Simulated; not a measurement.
## C2H5NaSi: structure from calculated spectroscopic constants

These gas-phase data were calculated for one isomer of C2H5NaSi at PBE0-D3(BJ)/pcseg-1 (harmonic, unscaled wavenumbers; equilibrium rotational constants with average atomic masses):

* rotational constants: 6.856, 2.544, 1.877 GHz
* all wavenumbers above 1500 cm⁻¹: 3219, 3149, 3140, 3125, 3043

Candidates:

(1) `C=C[SiH2][Na]`, a singlet
(2) `C=[Si](C)[Na]`, a singlet
(3) `[Na][SiH]1CC1`, a singlet

Which candidate do the data belong to?

Candidate (2). No mode falls between 2000 and 2380 cm⁻¹, where the Si–H stretch of (1), (3) would stand.

The same quantities for all candidates:

```
     rotational constants (GHz)         wavenumbers above 1500 cm⁻¹  E above the lowest, PBE0-D3(BJ)/pcseg-1 (kcal/mol)
(1)          9.52, 1.958, 1.748  3221, 3139, 3119, 2140, 2131, 1661                                                 0.0
(2)         6.856, 2.544, 1.877        3219, 3149, 3140, 3125, 3043                                                 0.9
(3)         11.76, 2.159, 2.132        3219, 3202, 3130, 3124, 2126                                                 0.3
```

Each candidate is one conformer. Programs: an electronic-structure code.

Time and hardware: 6 timed runs behind this (inputs of 9 atoms) took 9.3 to 70 s of wall time each (median 60 s), on 2 threads of Arm Neoverse V1. Launch command: `dft run input.yaml --threads 2 --pin off --max-ram 4350MiB --events-out events.jsonl --progress --plain --runs-dir runs`. The hosts were shared, so the times are rough. The program was a development build.
